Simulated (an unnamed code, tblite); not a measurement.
Removing and adding an electron: trans-NiMe2(CO)2 (C4H6NiO2). The state is a singlet with charge 0. Geometry: PBE0-D4/def2-SVP. The unnamed code, gas phase; energy differences of separate SCF runs; the oxidised species was run as a doublet alone; the reduced species was run as a doublet alone.

```xyz
13

Ni   -0.001    0.003   -0.005
C    -0.662    1.662   -0.867
H    -1.633    1.995   -0.471
H    -0.792    1.434   -1.940
H     0.038    2.507   -0.783
C    -1.666   -0.538    0.254
O    -2.731   -0.890    0.432
C     0.661   -1.661    0.849
H     0.758   -1.460    1.930
H     1.647   -1.974    0.474
H    -0.025   -2.513    0.725
C     1.667    0.545   -0.231
O     2.740    0.890   -0.367
```

The xTB rows come from tblite. HOMO above LUMO, or a gap near zero within one spin, warns that the state may not be the lowest or that an electron is smeared out.

| level | −HOMO (eV) | vertical IE (eV) | −LUMO (eV) | vertical EA (eV) | HOMO–LUMO gap (eV) | IE − EA (eV) | remarks |
| --- | --- | --- | --- | --- | --- | --- | --- |
| GFN1-xTB | 11.74 | 14.60 | 9.50 | 6.43 | 2.24 | 8.17 | – |
| GFN2-xTB | 10.54 | 13.28 | 8.54 | 5.64 | 1.99 | 7.64 | – |
| PBE-D4/def2-TZVP | 5.74 | 8.88 | 3.15 | – | 2.59 | – | gap within one spin near zero (+1 doublet) |
| PBE-D4/def2-TZVPD | 5.76 | – | 3.22 | 0.67 | 2.55 | – | HOMO above zero (-1 doublet) |
| r2SCAN-D4/def2-TZVP | 5.95 | 8.83 | 3.05 | – | 2.90 | – | – |
| r2SCAN-D4/def2-TZVPD | 5.96 | – | 3.10 | 0.69 | 2.87 | – | HOMO above zero (-1 doublet) |
| PBE0-D4/def2-TZVP | 7.08 | 8.81 | 2.21 | – | 4.86 | – | – |
| PBE0-D4/def2-TZVPD | 7.09 | – | 2.29 | 0.59 | 4.80 | – | HOMO above zero (-1 doublet) |

Run but left out: HF/def2-SVP, MP2/def2-SVP, CCSD/def2-SVP, CCSD(T)/def2-SVP (singlet: restricted singlet, unstable towards broken spin symmetry).   A HOMO above zero means that the electron is unbound at that level or that self-interaction error raises the level; the energy of removing that electron tells which. Raw xTB energy differences between charge states are shifted by several eV; the methods need an empirical correction for them.

Cost: timed runs behind this (inputs of 13 atoms), on Arm Neoverse N1. Of these: PBE0-D4/def2-TZVP single point in the unnamed code (2 runs), 10 to 25 s each on 4 threads; r2SCAN-D4/def2-TZVP single point in the unnamed code (2 runs), 14 to 28 s each on 4 threads; PBE0-D4/def2-TZVPD single point in the unnamed code (2 runs), 15 to 50 s each on 4 threads. Each time covers all that its run computed. The hosts were shared, so the times are rough. The unnamed code was a development build.
